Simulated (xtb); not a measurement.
xtb was given this input:
```
$ xtb mol.xyz --gfn 2 --uhf 2 --opt vtight --json

# file mol.xyz
2

As     1.04761003     0.03290038     0.00556794
As    -1.03929790     0.01258461    -0.03151367
```

Question: What does this run give for the total energy at the end of the optimisation?

Answer: 
| Quantity | Result |
|---|---|
| total energy at the end of the optimisation | -4.6387 Eh |

With `--uhf 2` this is triplet As₂, an excited state: the ground state is a singlet. The run spreads the electrons over degenerate levels, with occupations of 1.5 and 0.5.
